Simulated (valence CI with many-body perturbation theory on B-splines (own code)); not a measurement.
Forbidden lines of Rg60+

Level of theory: valence CI with perturbative core correlation (CI+MBPT): five valence electrons over a frozen Dirac-Fock core [Kr] 4d10, a basis of 7 s, 7 p, 7 d, 7 f, 4 g, 2 h functions for each j, with the one-electron correlation potential Σ1, the two-electron term Σ2, the three-electron term Σ3, Breit, model QED; selected CI, second order for the rest, scaled by the run's own slope (own B-spline code, finite nucleus).

The last digits are not significant, and no measured levels were compared; by estimate large intervals hold to a few tenths of a per cent, small ones and those within an open d or f shell to about a per cent. Among the levels kept, up to 450 cm⁻¹ of a level comes from second order outside the variational space, and about a tenth of that is noise between levels of different J, which matters for small intervals. Only levels of the ground parity were solved; by the run's estimate the other parity begins above the list, which can be wrong where configurations are misplaced. The start configuration was taken from a lighter ion of the sequence.

Lines 1 to 50 of 120 in falling wavelength, among levels below 791710 cm⁻¹, chosen from the decays that carry over 1 % of a level's rate. Wavelengths and rates use the calculated energies. Electric multipoles are in the length gauge, E1 and E2 with the static RPA response of the core. Weak lines are less certain than strong ones. Lines between different terms over intervals too small for the method are left out, as are lines whose strength nearly cancels. Branching is blank where the lifetime is uncertain.

Levels are named by their leading jj configuration (3d3/2^4 stands for four electrons in 3d with j = 3/2), which in mixed levels can hold well under half, so a name can repeat and another be missing. Letters in brackets count levels of one name in rising energy.

```
λ vac (nm)                         Upper                         Lower  Type   A (s⁻¹)  Branch %
      1505        (4f5/2^4 4f7/2) J=13/2    (4f5/2^4 4f7/2) J=11/2 [a]    M1  3.12e+00       1.1
     772.4    (4f5/2^4 4f7/2) J=11/2 [a]     (4f5/2^4 4f7/2) J=9/2 [a]    M1  2.78e+01     100.0
     468.9         (4f5/2^4 4f7/2) J=1/2     (4f5/2^4 4f7/2) J=3/2 [a]    M1  3.83e+02      78.7
     383.5     (4f5/2^4 4f7/2) J=9/2 [b]     (4f5/2^4 4f7/2) J=7/2 [b]    M1  2.46e+02       4.8
     305.6    (4f5/2^4 4f7/2) J=11/2 [b]     (4f5/2^4 4f7/2) J=9/2 [b]    M1  2.93e+02       8.7
     298.5        (4f5/2^4 4f7/2) J=13/2        (4f5/2^4 4f7/2) J=15/2    M1  2.91e+02      98.9
     290.2      (4f5/2^3 4f7/2^2) J=21/2  (4f5/2^3 4f7/2^2) J=17/2 [a]    E2  1.84e-07          
     279.1      (4f5/2^3 4f7/2^2) J=19/2  (4f5/2^3 4f7/2^2) J=17/2 [a]    M1  5.51e+02      95.4
     233.0  (4f5/2^3 4f7/2^2) J=17/2 [b]  (4f5/2^3 4f7/2^2) J=17/2 [a]    M1  1.95e+01       2.7
     181.6     (4f5/2^4 4f7/2) J=9/2 [b]    (4f5/2^4 4f7/2) J=11/2 [a]    M1  5.75e+02      11.3
     166.5  (4f5/2^3 4f7/2^2) J=17/2 [b]  (4f5/2^3 4f7/2^2) J=15/2 [a]    M1  1.40e+01       1.9
     163.0     (4f5/2^4 4f7/2) J=9/2 [a]     (4f5/2^4 4f7/2) J=7/2 [a]    M1  3.91e+03      98.4
     147.0     (4f5/2^4 4f7/2) J=9/2 [b]     (4f5/2^4 4f7/2) J=9/2 [a]    M1  7.20e+02      14.2
     123.2    (4f5/2^4 4f7/2) J=11/2 [b]        (4f5/2^4 4f7/2) J=13/2    M1  1.87e+03      55.7
     121.0   (4f5/2^3 4f7/2^2) J=5/2 [c]   (4f5/2^3 4f7/2^2) J=3/2 [a]    M1  5.04e+03       1.6
     113.9    (4f5/2^4 4f7/2) J=11/2 [b]    (4f5/2^4 4f7/2) J=11/2 [a]    M1  8.70e+02      25.9
     111.9     (4f5/2^4 4f7/2) J=7/2 [b]     (4f5/2^4 4f7/2) J=5/2 [a]    M1  9.15e+03      30.1
     102.5  (4f5/2^3 4f7/2^2) J=15/2 [c]  (4f5/2^3 4f7/2^2) J=15/2 [a]    M1  2.20e+03       1.5
     99.26    (4f5/2^4 4f7/2) J=11/2 [b]     (4f5/2^4 4f7/2) J=9/2 [a]    M1  3.20e+02       9.5
     96.81     (4f5/2^4 4f7/2) J=7/2 [b]     (4f5/2^4 4f7/2) J=7/2 [a]    M1  5.25e+03      17.3
     80.37     (4f5/2^4 4f7/2) J=5/2 [b]     (4f5/2^4 4f7/2) J=3/2 [a]    M1  5.02e+03       6.8
     79.77     (4f5/2^4 4f7/2) J=3/2 [b]         (4f5/2^4 4f7/2) J=1/2    M1  4.62e+02       3.3
     77.30     (4f5/2^4 4f7/2) J=9/2 [b]     (4f5/2^4 4f7/2) J=7/2 [a]    M1  3.53e+03      69.5
     75.10     (4f5/2^4 4f7/2) J=5/2 [b]     (4f5/2^4 4f7/2) J=5/2 [a]    M1  4.80e+03       6.5
     74.87     (4f5/2^4 4f7/2) J=7/2 [c]     (4f5/2^4 4f7/2) J=5/2 [b]    M1  4.47e+03      12.3
     68.17     (4f5/2^4 4f7/2) J=3/2 [b]     (4f5/2^4 4f7/2) J=3/2 [a]    M1  9.42e+02       6.7
     67.98     (4f5/2^4 4f7/2) J=5/2 [b]     (4f5/2^4 4f7/2) J=7/2 [a]    M1  3.80e+03       5.1
     66.09     (4f5/2^4 4f7/2) J=7/2 [c]     (4f5/2^4 4f7/2) J=9/2 [b]    M1  2.22e+03       6.1
     64.34     (4f5/2^4 4f7/2) J=3/2 [b]     (4f5/2^4 4f7/2) J=5/2 [a]    M1  9.33e+02       6.6
     56.37     (4f5/2^4 4f7/2) J=7/2 [c]     (4f5/2^4 4f7/2) J=7/2 [b]    M1  1.05e+03       2.9
     50.88  (4f5/2^3 4f7/2^2) J=13/2 [a]    (4f5/2^4 4f7/2) J=11/2 [b]    M1  1.15e+04       1.6
     46.53   (4f5/2^3 4f7/2^2) J=7/2 [a]     (4f5/2^4 4f7/2) J=9/2 [b]    M1  1.72e+04       1.3
     45.59     (4f5/2^4 4f7/2) J=7/2 [c]     (4f5/2^4 4f7/2) J=9/2 [a]    M1  4.33e+03      11.9
     45.13  (4f5/2^3 4f7/2^2) J=11/2 [a]     (4f5/2^4 4f7/2) J=9/2 [b]    M1  2.95e+04       3.7
     44.33   (4f5/2^3 4f7/2^2) J=9/2 [b]    (4f5/2^4 4f7/2) J=11/2 [b]    M1  2.79e+04       4.4
     44.19   (4f5/2^3 4f7/2^2) J=5/2 [b]     (4f5/2^4 4f7/2) J=5/2 [b]    M1  4.65e+04       4.5
     43.77   (4f5/2^3 4f7/2^2) J=3/2 [b]     (4f5/2^4 4f7/2) J=3/2 [b]    M1  6.85e+04      13.4
     41.50   (4f5/2^3 4f7/2^2) J=7/2 [a]     (4f5/2^4 4f7/2) J=7/2 [b]    M1  1.01e+05       7.8
     39.88   (4f5/2^3 4f7/2^2) J=3/2 [b]     (4f5/2^4 4f7/2) J=5/2 [b]    M1  8.40e+04      16.4
     39.16   (4f5/2^3 4f7/2^2) J=7/2 [b]     (4f5/2^4 4f7/2) J=9/2 [b]    M1  1.21e+04       2.1
     38.72   (4f5/2^3 4f7/2^2) J=9/2 [b]     (4f5/2^4 4f7/2) J=9/2 [b]    M1  2.06e+05      32.7
     38.48   (4f5/2^3 4f7/2^2) J=9/2 [a]     (4f5/2^4 4f7/2) J=9/2 [a]    M1  1.14e+05       7.3
     38.17   (4f5/2^3 4f7/2^2) J=9/2 [d]    (4f5/2^4 4f7/2) J=11/2 [b]    M1  4.72e+04       7.2
     38.13  (4f5/2^3 4f7/2^2) J=15/2 [a]        (4f5/2^4 4f7/2) J=13/2    M1  8.64e+04      11.3
     38.04  (4f5/2^3 4f7/2^2) J=11/2 [c]    (4f5/2^4 4f7/2) J=11/2 [b]    M1  3.89e+05      62.2
     37.49     (4f5/2^4 4f7/2) J=7/2 [c]     (4f5/2^4 4f7/2) J=5/2 [a]    M1  2.32e+03       6.4
     37.04  (4f5/2^3 4f7/2^2) J=11/2 [a]        (4f5/2^4 4f7/2) J=13/2    M1  1.07e+04       1.3
     37.02   (4f5/2^3 4f7/2^2) J=5/2 [b]     (4f5/2^4 4f7/2) J=7/2 [b]    M1  1.07e+05      10.3
     36.80   (4f5/2^3 4f7/2^2) J=9/2 [c]     (4f5/2^4 4f7/2) J=9/2 [b]    M1  1.55e+04       3.6
     36.23  (4f5/2^3 4f7/2^2) J=11/2 [b]     (4f5/2^4 4f7/2) J=9/2 [b]    M1  1.66e+04
```

The calculation behind this needed 6.4 min of wall time on one thread of Intel Xeon at 2.3 GHz. The host was shared, so the time is rough.
